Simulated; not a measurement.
`C[S][K]` + HCl → `[Cl][K]` + CH₃SH at 500 K and 1 bar (ligand exchange at a K–S bond).

Gas-phase electronic energies from the program, PBE0-D4/def2-TZVP geometries. CBS: MP2 limit from def2 TZ/QZ plus the TZ coupled-cluster correction, frozen cores. This one scheme is used for every species. For K outer-core shells are correlated without core-valence functions, which leaves a few kJ/mol of doubt a bond. Scalar relativity is left out up to krypton.

```
  species  CCSD(T)/CBS energy (Eh)  H − E (kJ/mol)  S (J/(mol·K))
`C[S][K]`              -1037.10009           129.4          365.9
      HCl               -460.38127            32.5          201.9
`[Cl][K]`              -1059.29673            18.9          258.0
    CH₃SH               -438.22835           145.1          283.7
```

H − E and S are ideal-gas, rigid-rotor, harmonic terms from PBE0-D4/def2-TZVP. 1 Eh = 2625.50 kJ/mol, R = 8.31446 J/(mol·K).

**Question.** By hand: ΔE, ΔH, ΔS and ΔG.

**Answer.** ΔE = (-1059.29673) + (-438.22835) − (-1037.10009) − (-460.38127) = -0.04372 Eh = -114.8 kJ/mol. Δ(H − E) = 18.9 + 145.1 − 129.4 − 32.5 = 2.1, so ΔH = -112.7 kJ/mol. ΔS = 258.0 + 283.7 − 365.9 − 201.9 = -26.1 J/(mol·K). ΔG = -112.7 − 500 × (-26.1)/1000 = -99.7 kJ/mol.

**Question.** By hand: the equilibrium constant, and the temperature at which ΔG would vanish if ΔH and ΔS stayed fixed.

**Answer.** log₁₀ K = −ΔG/(RT ln 10) = 10.4. ΔG = 0 at ΔH/ΔS = 4318 K, far beyond where these terms or the molecules hold.

ΔH outweighs TΔS. A doubt of 5 kJ/mol in ΔE shifts log₁₀ K by 0.5 here. Modes under 60 cm⁻¹, often nearly free rotors, make the harmonic entropy too high. These are equilibria of isolated gas molecules and say nothing of rates. Largest T1 diagnostic: 0.009 (customary marks: 0.02 for closed shells, 0.045 for open ones).

Wall-clock times of runs on species here (2 to 6 atoms): PBE0-D4/def2-TZVP relaxation (4 runs), 0.65 to 29 s each; PBE0-D4/def2-TZVP vibrational analysis (4 runs), 1.5 to 90 s each. They ran on 2 to 4 threads of AMD EPYC 7R13 or Intel Xeon 6975P-C (where recorded). Some hosts were shared, so the times are rough. The program was a development build.
